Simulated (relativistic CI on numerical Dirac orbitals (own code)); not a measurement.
## Radial parameters of Sg LXVI

These numbers are calculated, not measured: Dirac-Coulomb-Breit CI, separate exchange-only KLI orbitals for each configuration, model QED, unscaled Slater integrals (own radial code, finite nucleus).

Slater integrals F^k, G^k are unscaled and averaged over j, outside the closed core [Ar] 3d10; ζ comes from projecting the Hamiltonian with its Breit term on Σ l·s of the shell.

- 4s2 4p6 4d5: F^2(4d,4d) = 391120, F^4(4d,4d) = 266400, ζ(4d) = 384190 cm⁻¹; <r>(4d) = 0.2534, <r^2>(4d) = 0.07364 (bohr units).
- 4s2 4p6 4d4 4f: F^2(4d,4d) = 390930, F^4(4d,4d) = 266270, ζ(4d) = 383860, F^2(4d,4f) = 396530, F^4(4d,4f) = 256330, G^1(4d,4f) = 376450, G^3(4d,4f) = 268280, G^5(4d,4f) = 199810, ζ(4f) = 85455 cm⁻¹; <r>(4d) = 0.2535, <r^2>(4d) = 0.07372, <r>(4f) = 0.2312, <r^2>(4f) = 0.06022 (bohr units).
- 4s2 4p5 4d6: ζ(4p) = 3.477e+06, F^2(4d,4d) = 391070, F^4(4d,4d) = 266360, F^2(4p,4d) = 390270, G^1(4p,4d) = 477070, G^3(4p,4d) = 305850, ζ(4d) = 383480 cm⁻¹; <r>(4p) = 0.2514, <r^2>(4p) = 0.07213, <r>(4d) = 0.2534, <r^2>(4d) = 0.07365 (bohr units).

Task: Give the Racah parameters of the d shell in 4s2 4p6 4d5.

Result: B = F²/49 − 5F⁴/441 = 4962 cm⁻¹ and C = 35F⁴/441 = 21143 cm⁻¹.

Averages of the first 9 configurations, taken without configuration mixing, which lowers the lowest level and can move excited configurations by several eV; other configurations of the list can lie among them:

```json
{"Configuration": "4s2 4p6 4d5", "Parity": "even", "States": "252", "Average energy above the lowest level (eV)": "241.5"}
{"Configuration": "4s2 4p6 4d4 4f", "Parity": "odd", "States": "2940", "Average energy above the lowest level (eV)": "657.3"}
{"Configuration": "4s2 4p5 4d6", "Parity": "odd", "States": "1260", "Average energy above the lowest level (eV)": "838.4"}
{"Configuration": "4s 4p6 4d5 4f", "Parity": "odd", "States": "7056", "Average energy above the lowest level (eV)": "1900.9"}
{"Configuration": "4p6 4d7", "Parity": "even", "States": "120", "Average energy above the lowest level (eV)": "2744.3"}
{"Configuration": "4p5 4d8", "Parity": "odd", "States": "270", "Average energy above the lowest level (eV)": "3336.5"}
{"Configuration": "4s2 4p6 4d3 5s2", "Parity": "even", "States": "120", "Average energy above the lowest level (eV)": "2770.3"}
{"Configuration": "4s2 4p6 4d2 4f 5s2", "Parity": "odd", "States": "630", "Average energy above the lowest level (eV)": "3183.8"}
{"Configuration": "4s 4p6 4d3 4f 5s2", "Parity": "odd", "States": "3360", "Average energy above the lowest level (eV)": "4430.3"}
```

The run behind this needed 1.1 s on one thread of Intel Xeon Platinum 8375C (Ice Lake). The host was shared, so the time is rough.
